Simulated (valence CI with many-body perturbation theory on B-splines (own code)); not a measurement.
**Ts CXII: magnetic and hyperfine properties of the levels**

Calculated by valence CI with perturbative core correlation (CI+MBPT): four valence electrons over a frozen Dirac-Fock core [He], radial functions for each j: 11 s, 11 p, 10 d, 8 f, 5 g, 2 h, with the one-electron correlation potential Σ1 (screened to all orders), the two-electron term Σ2, the three-electron term Σ3, Breit, model QED; selected single and double excitations, second order for the rest, scaled by the run's own slope (own B-spline code, finite nucleus).

The last digits are not significant, and no measured levels were compared; by estimate large intervals hold to a few tenths of a per cent, small ones and those within an open d or f shell to about a per cent. Among the levels kept, up to 1500 cm⁻¹ of a level comes from second order outside the variational space, and about a tenth of that is noise between levels of different J, which matters for small intervals. The start configuration was taken from a lighter ion of the sequence.

A/g_I is the dipole constant over the nuclear g factor μ/I (μ in nuclear magnetons, uniformly magnetised nucleus), B/Q the quadrupole constant per barn. Both hold the static response of the core; the bare values leave it out. Large factors of s and p1/2 electrons are usually good to 5 to 10 %; those of open d and f shells near neutrality can be off by tens of per cent, and small factors of p3/2, d and f electrons come from cancelling terms and can be off by a factor of two or in sign, in half-filled shells by more. B is blank for J = 1/2, where it vanishes, and for nearly pure S terms. Energies count from the lowest level. Levels with J = 0 are left out.

Levels are named by their leading jj configuration (3d3/2^4 stands for four electrons in 3d with j = 3/2), which in mixed levels can hold well under half, so a name can repeat and another be missing. Letters in brackets count levels of one name in rising energy.

```tsv
Level	E (Ry)	g	A/g_I (MHz)	A/g_I bare	B/Q (MHz/b)	B/Q bare
(2s^2 2p1/2 2p3/2) J=1	1064.8	1.422	-3.73e+07	-3.72e+07	4430000	4430000
(2s^2 2p1/2 2p3/2) J=2	1065.2	1.056	4.52e+07	4.52e+07	8700000	8710000
(2s 2p1/2^2 2p3/2) J=2	1098.9	1.396	9.52e+07	9.44e+07	8750000	8760000
(2s 2p1/2^2 2p3/2) J=1	1112.2	1.083	-8.76e+07	-8.65e+07	4620000	4630000
(2s^2 2p3/2^2) J=2	2143.0	1.237	3950000	4020000	158000	158000
(2s 2p1/2 2p3/2^2) J=2 [a]	2163.9	1.494	5.77e+07	5.71e+07	511000	512000
(2s 2p1/2 2p3/2^2) J=3	2166.0	1.217	9.28e+07	9.22e+07	-20000	-20100
(2s 2p1/2 2p3/2^2) J=2 [b]	2181.7	0.972	-5530000	-4990000	-350000	-350000
(2s 2p1/2 2p3/2^2) J=1 [a]	2182.0	1.200	1.53e+08	1.52e+08	-5340000	-5350000
(2s 2p1/2 2p3/2^2) J=1 [b]	2182.2	1.245	-1.19e+07	-1.16e+07	4920000	4930000
(2p1/2^2 2p3/2^2) J=2	2218.6	1.240	3730000	3930000	154000	154000
(2s^2 2p1/2 3s) J=1	2575.8	1.222	1.38e+08	1.38e+08	-40500	-40600
(2s^2 2p1/2 3p1/2) J=1	2583.9	0.553	1.11e+08	1.11e+08	-10000	-10000
(2s 2p1/2^2 3s) J=1	2608.0	1.898	2.38e+08	2.36e+08	6940	6950
(2s 2p1/2^2 3p1/2) J=1	2618.1	1.230	2.11e+08	2.09e+08	-8190	-8190
(2s^2 2p1/2 3p3/2) J=2	2902.4	1.095	4.34e+07	4.33e+07	3020000	3020000
(2s^2 2p1/2 3p3/2) J=1	2902.8	1.488	-4.08e+07	-4.07e+07	1520000	1520000
(2s^2 2p1/2 3d3/2) J=2	2910.9	0.693	4.30e+07	4.29e+07	586000	588000
(2s^2 2p1/2 3d3/2) J=1	2912.7	0.821	-4.17e+07	-4.17e+07	299000	300000
(2s 2p1/2^2 3p3/2) J=2	2934.8	1.434	9.36e+07	9.27e+07	3010000	3020000
(2s 2p1/2^2 3p3/2) J=1	2936.3	1.148	-9.09e+07	-9.00e+07	1530000	1530000
(2s 2p1/2^2 3d3/2) J=2	2943.4	1.035	9.32e+07	9.23e+07	566000	568000
(2s 2p1/2^2 3d3/2) J=1	2943.5	0.481	-9.19e+07	-9.10e+07	286000	287000
(2s^2 2p1/2 3d5/2) J=3	2971.7	1.052	2.85e+07	2.84e+07	504000	506000
(2s^2 2p1/2 3d5/2) J=2	2971.7	1.271	-2.79e+07	-2.79e+07	422000	424000
(2s 2p1/2^2 3d5/2) J=3	3002.9	1.278	6.21e+07	6.15e+07	500000	502000
(2s 2p1/2^2 3d5/2) J=2	3004.7	1.043	-6.15e+07	-6.09e+07	401000	402000
(2s 2p3/2^3) J=2	3253.6	1.385	9.64e+07	9.56e+07	-8990000	-9000000
(2s 2p3/2^3) J=1	3266.9	1.089	-8.86e+07	-8.76e+07	-4250000	-4260000
(2p1/2 2p3/2^3) J=1	3292.7	1.422	-3.80e+07	-3.76e+07	-4440000	-4450000
(2p1/2 2p3/2^3) J=2	3293.1	1.054	4.55e+07	4.55e+07	-9030000	-9040000
```

Timing: the run behind this took 2.1 min of wall time on one thread of Intel Xeon Platinum 8259CL (Skylake/Cascade Lake). The host was shared with other jobs, which can slow a run.
